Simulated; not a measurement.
A set of 12 reactions (ligand exchange), with CCSD(T)/CBS values in kJ/mol:

| reaction | ΔE |
| --- | --- |
| `N[SiH]([SiH3])[SiH3]` + H–F → `F[SiH]([SiH3])[SiH3]` + NH₃ | -76.7 |
| `[GeH3][SiH2][GeH2][SiH2][GeH2][GeH3]` + `BS` → `B[S][GeH3]` + `[SiH3][GeH2][SiH2][GeH2][GeH3]` | -12.5 |
| `NC(F)(F)N[SiH3]` + `OB[SiH3]` → `[SiH3]BO[SiH3]` + `NC(N)(F)F` | -36.5 |
| `O[SiH2][SiH2]CF` + HBr → `FC[SiH2]Br` + `O[SiH3]` | -106.2 |
| `[CH3][Al]([CH3])[CH2]O` + `N=C=O` → `[CH3][Al]([CH3])[N]=C=O` + CH₃OH | -184.0 |
| `N[SiH](F)[SeH]` + PH₃ → `P[SeH]` + `N[SiH2]F` | 47.5 |
| `C[Si](F)(F)[SnH3]` + `[OH][AlH2]` → `C[Si](F)(F)[O][AlH2]` + `[SnH4]` | -134.7 |
| `[GeH3][SiH2][GeH2][SiH2][GeH2][GeH3]` + `C[SeH]` → `C[Se][GeH3]` + `[GeH3][SiH2][GeH2][SiH2][GeH3]` | -15.0 |
| `NC(N)=C[SiH3]` + `[OH][AlH][SiH3]` → `[SiH3][O][AlH][SiH3]` + `C=C(N)N` | -92.7 |
| `C#[C][Ga]([F])[Cl]` + H₂S → `[F][Ga]([SH])[Cl]` + `C#C` | -53.2 |
| `[CH3][Al]([SiH3])[Cl]` + `CNC` → `CN(C)[SiH3]` + `[CH3][AlH][Cl]` | -35.7 |
| `[OH][SnH3]` + H₂Se → `[SeH][SnH3]` + H₂O | -67.5 |

Gas-phase electronic energies from the program, PBE0-D4/def2-TZVP geometries. CCSD(T)/CBS adds triple-zeta CCSD(T) − MP2 to the extrapolated MP2 energy (def2 sets, frozen cores). This one scheme is used for every species. Functionals use def2-TZVPP. B3LYP here is the variant with VWN-RPA as its local correlation; programs differ in this. def2 core potentials past Kr. For Br, Ga, Ge, Se, Sn outer-core shells are correlated without core-valence functions, which leaves a few kJ/mol of doubt a bond. Scalar relativity is left out up to krypton. Each species was taken in one conformer, which may not be the lowest.

Problem. Give the mean, mean absolute and largest difference (level minus CCSD(T)/CBS, kJ/mol) for: r2SCAN-D4, B3LYP-D4, B2PLYP, PBE, r2SCAN, PBE0, B3LYP, MP2/def2-TZVPP, SCS-MP2/def2-TZVPP, CCSD/def2-TZVPP, HF/def2-QZVPP, HF/CBS(def2), MP2/CBS(def2), CCSD/CBS(def2). (An estimate is asked.)

Solution. The program gave:
| level | mean | mean absolute | largest |
| --- | --- | --- | --- |
| r2SCAN-D4 | 1.2 | 3.7 | 6.6 |
| B3LYP-D4 | -0.1 | 2.4 | 6.8 |
| B2PLYP | -2.9 | 4.3 | 8.7 |
| PBE | 7.4 | 10.2 | 22.4 |
| r2SCAN | 0.6 | 4.0 | -7.4 |
| PBE0 | 3.2 | 5.7 | 15.9 |
| B3LYP | -2.7 | 5.6 | -12.9 |
| MP2/def2-TZVPP | -1.8 | 4.0 | -10.2 |
| SCS-MP2/def2-TZVPP | -3.8 | 6.3 | -11.8 |
| CCSD/def2-TZVPP | -1.1 | 3.7 | -12.9 |
| HF/def2-QZVPP | -16.5 | 18.0 | -38.8 |
| HF/CBS(def2) | -16.6 | 18.1 | -39.1 |
| MP2/CBS(def2) | -2.7 | 4.0 | -11.9 |
| CCSD/CBS(def2) | -2.0 | 2.0 | -4.6 |

The largest T1 diagnostic in the set is 0.018, for `N=C=O` (customary mark 0.02).

CCSD(T)/CBS is a level of theory with its own doubt, and the functionals carry their triple-zeta basis error, so these figures describe this set and don't rank the functionals.

Wall-clock times of runs on species here (2 to 20 atoms): PBE0-D4/def2-TZVPP single point (47 runs), 0.15 to 9.6 s each on 2 to 6 threads, plus one NVIDIA H100 GPU for 3 of the runs; r2SCAN-D4/def2-TZVPP single point (47 runs), 0.45 to 12 s each on 2 to 6 threads, plus one NVIDIA H100 GPU for 3 of the runs; PBE0-D4/def2-TZVP relaxation (47 runs), 0.6 s to 2 min each on 2 to 6 threads, plus one NVIDIA H100 GPU for 4 of the runs; PBE0-D4/def2-TZVP vibrational analysis (38 runs), 0.8 s to 4.5 min each on 2 to 4 threads. They ran on various AMD EPYC, Arm Neoverse and Intel Xeon processors (where recorded). Some hosts and some GPUs were shared, so the times are rough. The program was a development build.
